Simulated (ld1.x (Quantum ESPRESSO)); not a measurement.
## Logarithmic derivatives: Mo, PAW

ld1.x (Quantum ESPRESSO) 7.5 input, shortened:

```
&input
   title='Mo', zed=42., rel=1, dft='PZ', iswitch=3,
   config='[Kr] 4d5 4f-2 5s1 5p0'
 /
 &inputp
   pseudotype=3, lpaw=.true., tm=.true., lloc=3,
   nlcc=.true., new_core_ps=.true., rcore=1.20,
   which_augfun='BESSEL', rmatch_augfun=1.10
 /
7
5S  1  0   1.00   0.00  3.05  3.30  0.0
5S  1  0   0.00   4.90  3.05  3.30  0.0
4P  2  1   6.00   0.00  1.65  1.85  0.0
5P  3  1   0.00   0.00  1.65  1.85  0.0
4D  3  2   5.00   0.00  1.35  1.70  0.0
4D  3  2   0.00   1.90  1.35  1.70  0.0
4F  4  3  -2.00  -0.15  3.20  3.20  0.0
 &test
   configts(1)='4p6 4d5 5s1 5p0'
 /
```

The phase is arctan(r·u′/u) with u = r·R(r), unwrapped; energies in Ry, scanned from -5 to 5 Ry. A pole is an energy at which the radial function vanishes at the test radius. The pseudo phase is shifted by a multiple of π to meet the all-electron one at the reference energy, and phase errors are pseudo minus all-electron; the curves can meet again beyond the range given. Levels narrower than the energy grid can be missing from the lists of poles. n/a: not evaluated, since a narrow level or a reset projector energy made the automatic matching unsafe.

```csv
channel,radius (bohr),reference energy (Ry),"poles, all-electron","poles, pseudo",unbroken range about the reference energy with phases within 0.05 rad,phase error 1 Ry above the reference energy (rad)
s,3.60,-0.32,"0.49, 4.89","0.48, 4.89",n/a,n/a
p,3.60,-0.09,"-2.82, 1.22","-2.82, 1.10, 1.57",below 1.2,-0.011
d,3.60,-0.29,"-0.16, 2.68","-0.16, 2.69",below 4.5,+0.002
f,3.60,-0.15,"2.02, 4.81",2.16,below 1.0,+0.017
```

Note: ghost state, extra bound levels that the all-electron valence spectrum of the same l lacks: s at -127.5 eV. A true bound ghost makes a file unfit for plane-wave use.

Phases in the d channel:

| E (Ry) | all-electron | pseudo |
| --- | --- | --- |
| -5.00 | 1.447 | 1.447 |
| -4.48 | 1.440 | 1.440 |
| -3.96 | 1.431 | 1.431 |
| -3.44 | 1.421 | 1.421 |
| -2.92 | 1.408 | 1.408 |
| -2.40 | 1.391 | 1.391 |
| -1.88 | 1.367 | 1.367 |
| -1.36 | 1.328 | 1.328 |
| -0.84 | 1.240 | 1.241 |
| -0.32 | -0.739 | -0.739 |
| 0.20 | -1.838 | -1.838 |
| 0.72 | -2.218 | -2.217 |
| 1.24 | -3.849 | -3.848 |
| 1.76 | -4.490 | -4.490 |
| 2.28 | -4.646 | -4.646 |
| 2.80 | -4.728 | -4.728 |
| 3.32 | -4.796 | -4.795 |
| 3.84 | -4.886 | -4.881 |
| 4.36 | -5.102 | -5.078 |
| 4.88 | -6.564 | -6.332 |

The calculation behind this took 1.4 s of wall time on one thread (processor not recorded).
